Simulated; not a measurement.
Cm XXX, configuration [Kr] 4d10 4f14 5s2 5p4.75 6s0.25 (fractional occupations, a model configuration). Method: scalar-relativistic Kohn-Sham, revPBE, spin-unpolarised, spherical densities, point nucleus; computed with a radial shooting solver on a logarithmic mesh with Libxc functionals.

Local quantities along the radius. ELF = 1/(1 + alpha^2) is the electron localisation function; alpha = (tau - tau_W)/tau_unif compares the Pauli kinetic energy density with that of the uniform gas; -r V(r) is the screened charge that the Kohn-Sham potential presents (atomic units). tau is taken from the large components.

r (bohr),ELF,alpha,-r V(r)
0.0005213,1.000,0.01512,95.73
0.0006843,1.000,0.01675,95.61
0.0009054,1.000,0.01899,95.45
0.001188,1.000,0.02201,95.25
0.00156,0.999,0.02635,95.00
0.002048,0.999,0.03284,94.66
0.002709,0.998,0.04348,94.22
0.003556,0.996,0.06098,93.66
0.004668,0.991,0.09266,92.94
0.006176,0.976,0.1575,92.00
0.008106,0.921,0.2927,90.85
0.01064,0.746,0.5836,89.42
0.01397,0.458,1.088,87.64
0.01848,0.335,1.408,85.39
0.02426,0.475,1.050,82.77
0.03184,0.696,0.6603,79.65
0.04212,0.734,0.6013,75.82
0.05529,0.517,0.9674,71.49
0.07258,0.347,1.373,66.59
0.09526,0.574,0.8619,61.28
0.126,0.699,0.6564,55.41
0.1654,0.411,1.198,49.52
0.2172,0.397,1.234,43.83
0.2873,0.700,0.6545,38.60
0.3771,0.608,0.8025,34.59
0.495,0.361,1.329,32.00
0.6498,0.520,0.9601,30.66
0.8597,0.413,1.193,29.82
1.128,0.043,4.697,29.55
1.481,0.011,9.391,29.41
1.96,0.004,14.92,29.15

On this mesh the ELF has minima near r = 0.018, 0.073, 0.19, 0.50 bohr, which separate the shells, and maxima near 0.036 (0.74), 0.13 (0.70), 0.33 (0.70), 0.75 (0.57).

The calculation behind this took 0.15 s of wall time on one thread of AMD EPYC 7R43. The host was shared, so the time is rough.
